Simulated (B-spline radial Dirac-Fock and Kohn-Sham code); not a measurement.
## Dipole and non-dipole photoemission parameters of Fr 6p3/2

System: the free francium atom, [Rn] 7s1; threshold 13.66 eV (orbital energy of the model). These are calculated numbers from a radial atomic solver; the model is Dirac-Hartree-Slater photoionisation with a Latter tail; cross sections with all multipoles, angular parameters from the dipole term and its interference with E2.

For linearly polarised light dσ/dΩ = σ/(4π) [1 + β P₂(cos θ) + (δ + γ cos²θ) sin θ cos φ], with θ from the polarisation vector and φ the angle between the beam and the projection of the electron momentum on the plane normal to the polarisation.

| hν (eV) | σ (kb) | β | γ | δ |
| --- | --- | --- | --- | --- |
| 50.1 | 776 | 1.514 | 0.225 | -0.017 |
| 57 | ? | ? | ? | ? |
| 60 | 462 | 1.142 | 0.286 | -0.024 |
| 66.8 | 348 | 0.900 | 0.302 | -0.027 |
| 71.5 | 294 | 0.746 | 0.304 | -0.028 |
| 85 | 197 | 0.373 | 0.274 | -0.027 |
| 100 | 141 | 0.068 | 0.208 | -0.020 |
| 150 | 71.5 | -0.256 | 0.002 | 0.010 |
| 159 | 65.8 | -0.250 | -0.020 | 0.015 |
| 172 | 59.1 | -0.224 | -0.042 | 0.021 |
| 224 | 42.2 | -0.036 | -0.065 | 0.035 |
| 251 | 36.7 | 0.073 | -0.050 | 0.039 |
| 276 | 32.7 | 0.170 | -0.029 | 0.040 |
| 303 | 29.3 | 0.270 | -0.002 | 0.041 |
| 326 | 26.8 | 0.347 | 0.022 | 0.041 |
| 600 | 12.3 | 0.924 | 0.249 | 0.025 |
| 735 | 9.33 | 1.077 | 0.297 | 0.017 |
| 800 | 8.28 | 1.135 | 0.308 | 0.014 |
| 846 | 7.65 | 1.171 | 0.313 | 0.012 |
| 1740 | 2.52 | 1.526 | 0.189 | -0.004 |
| 1820 | 2.34 | 1.542 | 0.173 | -0.004 |
| 1930 | 2.12 | 1.562 | 0.151 | -0.005 |
| 2360 | 1.51 | 1.622 | 0.075 | -0.004 |
| 2984.4 | 0.997 | 1.679 | -0.002 | -0.001 |
| 3080 | 0.942 | 1.686 | -0.010 | -0.001 |
| 3150 | 0.904 | 1.690 | -0.016 | 0.000 |
| 4000 | 0.579 | 1.731 | -0.050 | 0.004 |
| 4920 | 0.386 | 1.755 | -0.033 | 0.008 |
| 6000 | 0.258 | 1.769 | 0.034 | 0.012 |
| 6730 | 0.203 | 1.774 | 0.097 | 0.015 |

Task: Give the values at 57 eV.

Result: σ = 533 kb, β = 1.254, γ = 0.273, δ = -0.023.
